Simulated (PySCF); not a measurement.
**CH6AsCuSe: core ionisation energies**

Cu(AsH3)(SeMe), CH6AsCuSe (singlet state).
Geometry (PBE0-D3(BJ)/def2-SVP, Å), atoms numbered from 1 in this order:
```xyz
10
CH6AsCuSe angstrom
Cu     0.302   -0.837    0.129
As     0.324   -0.830    2.431
H      1.040    0.269    3.182
H      0.926   -1.993    3.184
H     -0.975   -0.761    3.202
Se     0.267   -0.868   -2.128
C     -0.352    0.974   -2.437
H     -1.358    1.133   -2.027
H     -0.391    1.128   -3.524
H      0.341    1.709   -2.008
```

The calculation used PySCF, delta-SCF UKS SCAN, pcX-2 on the ionised atom (unc-x2c-TZVPall on a metal), pcseg-1 elsewhere, spin-free X2C. Vertical ΔSCF values, vacuum level as zero.

Problem. Give the core binding energies atom by atom.

Solution. 
| atom(s) | bonded to | level | binding energy (eV) | 2p1/2 (eV) | count |
| --- | --- | --- | --- | --- | --- |
| C7 | Se and 3 H | C 1s | 289.95 | – | 1 |
| Cu1 | Se and As | Cu 2p3/2 | 937.97 | 958.62 | 1 |

Problem. Which photon energy gives electrons from C 1s of C7 a kinetic energy of 150 eV, and what is their de Broglie wavelength?

Solution. hν = 289.95 + 150 = 439.95 eV, recoil neglected; λ = 12.264 Å/√(E/eV) = 1.00 Å.

The 2p values add to the ΔSCF energy of one spin-free hole a correction within the shell (spin–orbit coupling, ligand field). 2p1/2 minus 2p3/2 (ligand field included): Cu 20.66 eV. Satellites of the metal's 2p lines aren't described. No level of arsenic or selenium is listed. Isolated species at its PBE0-D3(BJ)/def2-SVP geometry, gas phase. Metal 2p energies of this one-determinant scheme are less reliable than its 1s energies.

Time: 25 s; peak memory 0.53 GiB. Hardware: one thread of an Arm Neoverse V1, shared host with 32 logical CPUs at a one-minute load of 30.
